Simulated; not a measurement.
Reaction (hydrogenolysis of a C–O bond): `C/C=C/C(=O)OC` + H₂ → `C/C=C/C=O` + CH₃OH

Calculated with an electronic-structure code (gas phase, PBE0-D4/def2-TZVP geometries, no zero-point term in ΔE). CCSD(T)/CBS is the MP2 limit (def2-TZVPP, def2-QZVPP) plus CCSD(T) − MP2 in def2-TZVPP, frozen cores. This one scheme is used for every species. Double bonds are as drawn, so ΔE can hold a change between cis and trans. DFT in def2-TZVPP. B3LYP here is the variant with VWN-RPA as its local correlation; programs differ in this. HSE06 is defined as in plane-wave codes. Each species was taken in one conformer, which may not be the lowest.

```csv
level,ΔE (kJ/mol),difference from CCSD(T)/CBS
LDA (SPW92),42.9,24.8
PBE-D4,26.6,8.5
revPBE-D4,29.7,11.6
BLYP-D4,25.0,6.9
r2SCAN-D4,32.1,14.0
PBE0-D4,22.8,4.7
B3LYP-D4,21.8,3.7
r2SCANh-D4,30.1,12.0
r2SCAN0-D4,27.4,9.3
HSE06-D4,22.3,4.2
BHLYP-D4,18.8,0.7
CAM-B3LYP-D4,24.9,6.8
ωB97X-V,26.9,8.8
ωB97M-V,24.9,6.8
PBE-QIDH,21.7,3.6
PBE,20.2,2.1
revPBE,11.8,-6.3
BLYP,11.7,-6.4
PBE0,17.3,-0.8
B3LYP,11.9,-6.2
r2SCAN0,25.1,7.0
HSE06,17.1,-1.0
BHLYP,11.5,-6.6
CAM-B3LYP,19.3,1.2
LC-ωPBE,21.7,3.6
RPA@PBE/def2-TZVPP,19.9,1.8
HF/def2-SVP,17.0,-1.1
MP2/def2-SVP,37.8,19.7
CCSD/def2-SVP,28.0,9.9
CCSD(T)/def2-SVP,33.8,15.7
HF/def2-TZVPP,4.6,-13.5
MP2/def2-TZVPP,23.9,5.8
SCS-MP2/def2-TZVPP,17.6,-0.5
CCSD/def2-TZVPP,14.6,-3.5
CCSD(T)/def2-TZVPP,20.6,2.5
HF/def2-QZVPP,3.4,-14.7
MP2/def2-QZVPP,22.1,4.0
HF/CBS(def2),3.3,-14.8
MP2/CBS(def2),21.4,3.3
CCSD/CBS(def2),12.1,-6.0
CCSD(T)/CBS,18.1,0
```

Task: What do rigid-rotor, harmonic-oscillator terms from PBE0-D4/def2-TZVP frequencies (298.15 K, 1 bar) make of the CCSD(T)/CBS value? (An estimate is asked.)

Result: Computed: ΔZPE = +19.3 kJ/mol, ΔH = +33.9 kJ/mol, ΔS = 52 J/(mol·K), ΔG = +18.3 kJ/mol.

Largest T1 diagnostic among the species: 0.014.

The D4 term adds +9.9 kJ/mol with B3LYP and +5.6 kJ/mol with PBE0; it sums over pairs of atoms, weighted by their polarisabilities, and B3LYP, whose exchange is more repulsive, gets the larger term. At CCSD(T), def2-SVP lies +15.7 kJ/mol from the extrapolated value and def2-TZVPP +2.5 kJ/mol. From r2SCAN to r2SCAN0 (25 % exact exchange), in def2-TZVPP and without D4, ΔE moves by −5.0 kJ/mol.

CCSD(T)/CBS has its own doubt, a few kJ/mol and more with outer-core shells, so smaller differences from it don't rank the levels.

Wall-clock times of runs on species here (2 to 15 atoms): revPBE-D4/def2-TZVPP single point (4 runs), 0.1 to 5.5 s each on 2 to 4 threads, plus one NVIDIA H100 GPU for one of the runs; B3LYP-D4/def2-TZVPP single point (4 runs), 0.1 to 4.4 s each on 2 to 4 threads, plus one NVIDIA H100 GPU for one of the runs; B97M-V/def2-TZVPP single point (4 runs), 0.15 to 9.5 s each on 2 to 4 threads, plus one NVIDIA H100 GPU for one of the runs; PBE0-D4/def2-TZVP vibrational analysis (4 runs), 0.15 s to 4.3 min each on 2 to 4 threads, plus one NVIDIA H100 GPU for one of the runs. They ran on AMD EPYC 7R13 or Arm Neoverse V1 (where recorded). Some hosts and some GPUs were shared, and the program was a development build.
